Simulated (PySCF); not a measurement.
Results of a calculation; reference values are marked as such.
## CH7GeO3SSi

CH7GeO3SSi is a small molecule (built as: Ge site whose three back bonds go to H, SSiH3, OCH3; end group OO), neutral, doublet. The structure, one conformer, was relaxed in the gas phase by PBE0-D3(BJ)/def2-SVP. No frequency run checks that it is a minimum.

SMILES: C[O][GeH]([O][O])[S][SiH3]

```
atom   x (Å)   y (Å)   z (Å)
 Ge1   0.109  -0.724  -0.934
  S2  -2.027  -1.172  -0.834
 Si3  -2.375  -0.584   1.230
  O4   0.345   0.997  -0.686
  C5   1.615   1.607  -0.658
  O6   0.888  -1.553   0.545
  O7   2.176  -1.332   0.463
  H8   0.819  -1.267  -2.175
  H9  -3.789  -0.120   1.273
 H10  -1.444   0.514   1.604
 H11  -2.197  -1.752   2.136
 H12   2.190   1.318   0.238
 H13   2.221   1.357  -1.547
 H14   1.462   2.697  -0.642
```

EPR values by unrestricted B3LYP, IGLO-III on C O S Si, def2-TZVP-core on Ge, pcH-1 on H (-core: s and p functions uncontracted, three tight s functions added).

Problem. Predict g and the largest hyperfine couplings. Where does the spin sit?

Solution. g = 2.0017, 2.0075, 2.0378. The spin sits on O7 (70 %, bonded to 1 O), O6 (31 %, bonded to 1 Ge + 1 O) by Mulliken populations.
```json
{"atom": "O7", "isotope": "17O", "isotropic (MHz)": "-50.9", "dipolar, principal values (MHz)": "-225.9, 111.4, 114.5"}
{"atom": "O6", "isotope": "17O", "isotropic (MHz)": "-30.9", "dipolar, principal values (MHz)": "-116.6, 55.4, 61.2"}
{"atom": "H12", "isotope": "1H", "isotropic (MHz)": "3.1", "dipolar, principal values (MHz)": "-4.0, -3.1, 7.1"}
{"atom": "Ge1", "isotope": "73Ge", "isotropic (MHz)": "7.6", "dipolar, principal values (MHz)": "-0.4, -0.3, 0.7"}
{"atom": "H8", "isotope": "1H", "isotropic (MHz)": "0.4", "dipolar, principal values (MHz)": "-3.0, -2.7, 5.7"}
{"atom": "H14", "isotope": "1H", "isotropic (MHz)": "2.9", "dipolar, principal values (MHz)": "-1.1, -1.0, 2.0"}
```

Problem. How do the isotropic couplings move with BHandHLYP?

Solution. O7 -50.9 to -84.8 MHz, O6 -30.9 to -48.3 MHz, H12 3.1 to 1.8 MHz, Ge1 7.6 to 6.1 MHz.

Hyperfine couplings lack scalar relativity, which matters from Cu on.

The 2 runs behind this took 9 min in all, one thread each of Intel Xeon Platinum 8488C on a shared host, launched as `OMP_NUM_THREADS=1 python cluster_run.py task.json out`.
